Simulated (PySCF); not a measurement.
Molecule: [Ti(CH3)2Cl2] ([CH3][Ti]([CH3])([Cl])[Cl], C2H6Cl2Ti).

Cartesian coordinates in Å; atom numbers follow the order of the lines, from 1:
```xyz
11

C     1.4860   -0.6644    0.2737
Ti    0.0735    0.7846    0.2261
C    -1.5701   -0.1393   -0.5108
Cl    0.7338    2.2616   -1.2357
Cl   -0.3468    1.4227    2.2750
H     1.1183   -1.4948    0.8997
H     2.4105   -0.2479    0.7072
H     1.6774   -1.0129   -0.7548
H    -2.2712    0.6229   -0.8892
H    -2.0437   -0.7264    0.2929
H    -1.2568   -0.8009   -1.3360
```

Geometry PBE0-D3(BJ)/def2-SVP throughout; GIAO in PySCF 2.14, gas phase, one conformer, non-relativistic; equivalent atoms averaged; functional PBE0.

Problem. How do the absolute shieldings σ depend on the basis set? (ppm; last column core-seconds on shared hosts with different chips, so compare them loosely)

Solution. 
```tsv
basis set	functions	C1/C3	Ti2	Cl4/Cl5	H6/H7/H8/H9/H10/H11	core-s
STO-3G	52	205.3	718.4	899.0	31.18	5.1
6-31G	83	113.6	-1575.4	229.5	29.71	10
pcSseg-0	83	98.6	-1756.9	184.5	29.64	7.3
6-31G*	110	112.8	-1557.0	267.4	29.70	14
def2-SVP	125	112.5	-1669.7	264.7	28.91	15
cc-pVDZ	137	114.4	-1750.2	312.0	28.78	20
pcSseg-1	157	94.6	-1840.7	218.8	28.62	18
aug-cc-pVDZ	213	115.4	-1694.1	320.8	28.77	31
def2-TZVP	217	103.4	-1696.2	256.9	29.06	33
cc-pVTZ	280	104.9	-1706.5	306.1	28.86	46
pcSseg-2	315	98.6	-1765.1	269.5	28.79	63
```

Problem. Which nucleus moves most, in ppm?

Solution. Ti2 (Ti bonded to 2 C, 2 Cl): from -1840.7 ppm with pcSseg-1 to 718.4 ppm with STO-3G. The smallest spread is 2.56 ppm, at H6/H7/H8/H9/H10/H11. Proton shifts span only some 12 ppm, so a few tenths of a ppm matter as much there as several ppm in carbon.

Problem. Taking the largest basis, pcSseg-2 (315 functions), as the yardstick, rank the others by their worst heavy-atom deviation.

Solution. cc-pVDZ 42.5 ppm (137 functions), cc-pVTZ 58.6 ppm (280 functions), def2-TZVP 68.9 ppm (217 functions), aug-cc-pVDZ 71.1 ppm (213 functions), pcSseg-1 75.5 ppm (157 functions), pcSseg-0 85.1 ppm (83 functions), def2-SVP 95.4 ppm (125 functions), 6-31G 189.8 ppm (83 functions), 6-31G* 208.1 ppm (110 functions), STO-3G 2483.6 ppm (52 functions).

A small basis that lands close on one nucleus may do so by chance; judge by the trend and by all nuclei.

Hardware for the timed runs behind this: one thread of Arm Neoverse V1 or Intel Xeon Platinum 8488C (where recorded). Some machines were shared with other jobs.
